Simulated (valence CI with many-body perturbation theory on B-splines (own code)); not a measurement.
# Forbidden lines of Rn13+

Method: valence CI with perturbative core correlation (CI+MBPT): five valence electrons over a frozen Dirac-Fock core [Xe] 4f14, radial functions for each j: 7 s, 7 p, 8 d, 6 f, 4 g, 1 h, with the one-electron correlation potential Σ1, the two-electron term Σ2, the three-electron term Σ3, Breit, model QED; selected CI, second order for the rest, scaled by the run's own slope (own B-spline code, finite nucleus).

No measured levels were compared; by estimate terms of the open shell hold to 2 to 4 % of their energy, and close levels can change places. Among the levels kept, up to 920 cm⁻¹ of a level comes from second order outside the variational space, and about a tenth of that is noise between levels of different J, which matters for small intervals. Excitations out of the core, of the other parity, are not computed and may begin above about 59.4 eV (a cautious bound); beyond it only levels of the ground parity were kept, without lifetimes.

Lines 1 to 50 of 120 in falling wavelength, among levels below 478900 cm⁻¹, chosen from the decays that carry over 1 % of a level's rate. Wavelengths and rates use the calculated energies, so an error of 2000 cm⁻¹ moves a line at 1084 nm by 22 % and its rate by three times that or more. Electric multipoles are in the length gauge, E1 and E2 with the static RPA response of the core. Weak lines are less certain than strong ones. Lines between different terms over intervals too small for the method are left out, as are lines whose strength nearly cancels. Branching is blank where the lifetime is uncertain.

Levels are named by their leading jj configuration (3d3/2^4 stands for four electrons in 3d with j = 3/2), which in mixed levels can hold well under half, so a name can repeat and another be missing. Letters in brackets count levels of one name in rising energy.

```
λ vac (nm)                        Upper                        Lower  Type   A (s⁻¹)  Branch %
      2676     (5d3/2^3 5d5/2^2) J=11/2  (5d3/2^3 5d5/2^2) J=7/2 [a]    E2  1.64e-07          
      2283      (5d3/2^3 5d5/2^2) J=9/2     (5d3/2^3 5d5/2^2) J=11/2    M1  1.08e+00      11.2
      1232      (5d3/2^3 5d5/2^2) J=9/2  (5d3/2^3 5d5/2^2) J=7/2 [a]    M1  8.04e+00      83.4
      1206     (5d3/2^2 5d5/2^3) J=13/2     (5d3/2^2 5d5/2^3) J=11/2    M1  3.95e+00       1.9
      1181  (5d3/2^3 5d5/2^2) J=5/2 [b]  (5d3/2^3 5d5/2^2) J=3/2 [a]    M1  7.16e+00       1.7
      1084  (5d3/2^3 5d5/2^2) J=7/2 [b]  (5d3/2^3 5d5/2^2) J=5/2 [b]    M1  7.68e+00       8.1
     905.0  (5d3/2^2 5d5/2^3) J=7/2 [b]  (5d3/2^2 5d5/2^3) J=5/2 [b]    M1  6.23e+00       1.0
     879.5      (5d3/2^3 5d5/2^2) J=1/2  (5d3/2^3 5d5/2^2) J=3/2 [a]    M1  4.94e+01      97.8
     645.0  (5d3/2^2 5d5/2^3) J=5/2 [b]  (5d3/2^3 5d5/2^2) J=3/2 [b]    M1  2.80e+01       1.6
     584.6  (5d3/2^3 5d5/2^2) J=7/2 [a]  (5d3/2^3 5d5/2^2) J=5/2 [a]    M1  7.11e+01      12.4
     534.2  (5d3/2^2 5d5/2^3) J=3/2 [a]  (5d3/2^2 5d5/2^3) J=5/2 [a]    M1  6.03e+01       1.8
     533.9  (5d3/2^2 5d5/2^3) J=7/2 [b]  (5d3/2^2 5d5/2^3) J=9/2 [a]    M1  9.36e+00       1.5
     521.9  (5d3/2^2 5d5/2^3) J=3/2 [b]  (5d3/2^2 5d5/2^3) J=3/2 [a]    M1  2.06e+01       2.1
     516.8  (5d3/2^3 5d5/2^2) J=7/2 [b]  (5d3/2^3 5d5/2^2) J=7/2 [a]    M1  2.66e+01      28.1
     466.1  (5d3/2^2 5d5/2^3) J=9/2 [c]  (5d3/2^2 5d5/2^3) J=7/2 [b]    M1  1.31e+01       1.4
     456.5  (5d3/2^3 5d5/2^2) J=3/2 [b]      (5d3/2^3 5d5/2^2) J=1/2    M1  1.72e+01       3.7
     427.2  (5d3/2^2 5d5/2^3) J=9/2 [a]  (5d3/2^3 5d5/2^2) J=7/2 [b]    M1  1.04e+02      11.2
     425.5  (5d3/2^2 5d5/2^3) J=9/2 [c]  (5d3/2^2 5d5/2^3) J=9/2 [b]    M1  1.23e+02      12.7
     418.5  (5d3/2^2 5d5/2^3) J=1/2 [b]  (5d3/2^2 5d5/2^3) J=3/2 [a]    M1  1.03e+02       4.7
     415.3  (5d3/2^2 5d5/2^3) J=7/2 [b]  (5d3/2^2 5d5/2^3) J=7/2 [a]    M1  4.81e+01       7.8
     403.1  (5d3/2^3 5d5/2^2) J=3/2 [b]  (5d3/2^3 5d5/2^2) J=5/2 [b]    M1  4.08e+01       8.7
     390.5  (5d3/2^2 5d5/2^3) J=5/2 [c]  (5d3/2^2 5d5/2^3) J=7/2 [a]    M1  2.70e+01       1.2
     367.3  (5d3/2^3 5d5/2^2) J=5/2 [b]  (5d3/2^3 5d5/2^2) J=5/2 [a]    M1  3.99e+02      97.3
     366.5  (5d3/2^2 5d5/2^3) J=7/2 [a]  (5d3/2^3 5d5/2^2) J=5/2 [b]    M1  2.17e+02      16.4
     356.1  (5d3/2^2 5d5/2^3) J=5/2 [c]  (5d3/2^3 5d5/2^2) J=3/2 [b]    M1  2.66e+02      11.4
     342.7  (5d3/2^3 5d5/2^2) J=5/2 [a]        (5d3/2^4 5d5/2) J=5/2    M1  9.30e+02     100.0
     341.4  (5d3/2^2 5d5/2^3) J=7/2 [a]      (5d3/2^3 5d5/2^2) J=9/2    M1  3.25e+02      24.5
     339.7  (5d3/2^2 5d5/2^3) J=5/2 [a]  (5d3/2^3 5d5/2^2) J=7/2 [a]    M1  2.44e+02       8.5
     329.3    (5d3/2 5d5/2^4) J=7/2 [a]  (5d3/2^2 5d5/2^3) J=5/2 [c]    M1  1.69e+02       4.3
     321.7  (5d3/2^2 5d5/2^3) J=5/2 [b]  (5d3/2^3 5d5/2^2) J=7/2 [b]    M1  1.60e+02       9.2
     318.9  (5d3/2^2 5d5/2^3) J=1/2 [a]      (5d3/2^3 5d5/2^2) J=1/2    M1  6.89e+02      40.5
     312.8     (5d3/2^2 5d5/2^3) J=11/2      (5d3/2^3 5d5/2^2) J=9/2    M1  1.47e+02      15.2
     308.8  (5d3/2^2 5d5/2^3) J=3/2 [b]  (5d3/2^3 5d5/2^2) J=3/2 [b]    M1  1.09e+01       1.1
     300.5  (5d3/2^3 5d5/2^2) J=3/2 [b]  (5d3/2^3 5d5/2^2) J=3/2 [a]    M1  8.83e+01      18.9
     297.8  (5d3/2^2 5d5/2^3) J=5/2 [c]  (5d3/2^2 5d5/2^3) J=5/2 [a]    M1  3.38e+01       1.5
     297.5    (5d3/2 5d5/2^4) J=5/2 [a]  (5d3/2^2 5d5/2^3) J=3/2 [a]    M1  2.76e+02       4.8
     294.6    (5d3/2 5d5/2^4) J=7/2 [a]  (5d3/2^2 5d5/2^3) J=9/2 [b]    M1  1.97e+02       5.0
     284.7  (5d3/2^2 5d5/2^3) J=3/2 [a]      (5d3/2^3 5d5/2^2) J=1/2    M1  9.15e+01       2.7
     284.2    (5d3/2 5d5/2^4) J=3/2 [a]  (5d3/2^2 5d5/2^3) J=5/2 [c]    M1  1.13e+02       2.4
     275.1     (5d3/2^2 5d5/2^3) J=11/2     (5d3/2^3 5d5/2^2) J=11/2    M1  8.20e+02      84.8
     267.3  (5d3/2^2 5d5/2^3) J=7/2 [a]  (5d3/2^3 5d5/2^2) J=7/2 [a]    M1  4.66e+02      35.1
     264.0  (5d3/2^2 5d5/2^3) J=3/2 [b]  (5d3/2^2 5d5/2^3) J=5/2 [a]    M1  1.08e+02      10.8
     262.9  (5d3/2^2 5d5/2^3) J=3/2 [a]  (5d3/2^3 5d5/2^2) J=5/2 [b]    M1  3.63e+02      10.7
     261.2       (5d3/2 5d5/2^4) J=11/2  (5d3/2^2 5d5/2^3) J=9/2 [b]    M1  2.18e+02       6.3
     256.3  (5d3/2^2 5d5/2^3) J=9/2 [a]     (5d3/2^3 5d5/2^2) J=11/2    M1  3.26e+02      35.2
     249.4  (5d3/2^2 5d5/2^3) J=9/2 [b]  (5d3/2^3 5d5/2^2) J=7/2 [b]    M1  1.85e+02       7.4
     248.0  (5d3/2^2 5d5/2^3) J=5/2 [b]  (5d3/2^3 5d5/2^2) J=5/2 [b]    M1  8.44e+02      48.5
     237.3  (5d3/2^2 5d5/2^3) J=7/2 [b]  (5d3/2^3 5d5/2^2) J=7/2 [b]    M1  1.59e+02      25.7
     234.0  (5d3/2^2 5d5/2^3) J=1/2 [a]  (5d3/2^3 5d5/2^2) J=3/2 [a]    M1  9.99e+02      58.7
     233.9  (5d3/2^2 5d5/2^3) J=9/2 [a]  (5d3/2^3 5d5/2^2) J=7/2 [a]    M1  4.87e+02      52.6
```

The calculation behind this needed 27 min on one thread of Intel Xeon at 2.3 GHz. The host was shared with other jobs.
